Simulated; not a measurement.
Reactions of BFH$_{4}$OSi, SMILES `FBO[SiH3]`.

Computed with an electronic-structure code on PBE0-D4/def2-TZVP structures; ΔE is electronic, products minus reactants. CBS: MP2 limit from def2 TZ/QZ plus the TZ coupled-cluster correction, frozen cores. This one scheme is used for every species. Double bonds are as drawn, so ΔE can hold a change between cis and trans. Functionals use def2-TZVPP. def2 core potentials past Kr. For Br, In, Se outer-core shells are correlated without core-valence functions, which leaves a few kJ/mol of doubt a bond. Scalar relativity is left out up to krypton. Each species was taken in one conformer, which may not be the lowest.

| reaction | B2PLYP (kJ/mol) | ωB97M-V (kJ/mol) | CCSD(T)/CBS(def2) (kJ/mol) |
| --- | --- | --- | --- |
| `FBO[SiH3]` + `COB(N)Br` → `N[SiH2]OBF` + `COBBr` | 38 | 41 | 38 |
| `FBO[SiH3]` + `BC(C)=C=C` → `B[SiH2]OBF` + `C=C=CC` | 65 | 64 | 61 |
| `FBO[SiH3]` + `CCB(C)[SiH3]` → `[SiH3]BO[SiH3]` + `CCB(C)F` | 1 | 2 | 5 |
| `FBO[SiH3]` + `CO[Si]C` → `CB(F)O[SiH3]` + `CO[SiH]` | -10 | -11 | -9 |
| `FBO[SiH3]` + `O=CBCl` → `[SiH3]OBCl` + `O=CBF` | 11 | 8 | 8 |
| `FBO[SiH3]` + `B/C=C/CF` → `B/C=C/[SiH3]` + `FBOCF` | 131 | 128 | 129 |
| `FBO[SiH3]` + `N=C(O)CO` → `OC/C(O)=N\[SiH3]` + `OBF` | 38 | 33 | 36 |
| `FBO[SiH3]` + `C[O][Al]([F])[Cl]` → `FB(F)O[SiH3]` + `C[O][AlH][Cl]` | 36 | 30 | 38 |
| `FBO[SiH3]` + `[SiH3]C[SeH]` → `[SiH3]C[Se][SiH3]` + `OBF` | 32 | 27 | 25 |
| `FBO[SiH3]` + `[SiH3][O][In]([SH])[Cl]` → `FBO[SiH2][SiH3]` + `[OH][In]([SH])[Cl]` | 108 | 104 | 105 |

Largest T1 diagnostic: 0.016, for `O=CBCl`.

Wall-clock times of runs on species here (5 to 16 atoms): PBE0-D4/def2-TZVPP single point (30 runs), 1 to 7 s each on 2 to 4 threads, plus one NVIDIA H100 GPU for one of the runs; PBE0-D4/def2-TZVP vibrational analysis (19 runs), 32 s to 3.2 min each on 2 to 4 threads. They ran on various AMD EPYC, Arm Neoverse and Intel Xeon processors (where recorded). Some hosts and some GPUs were shared with other jobs. The program was a development build.
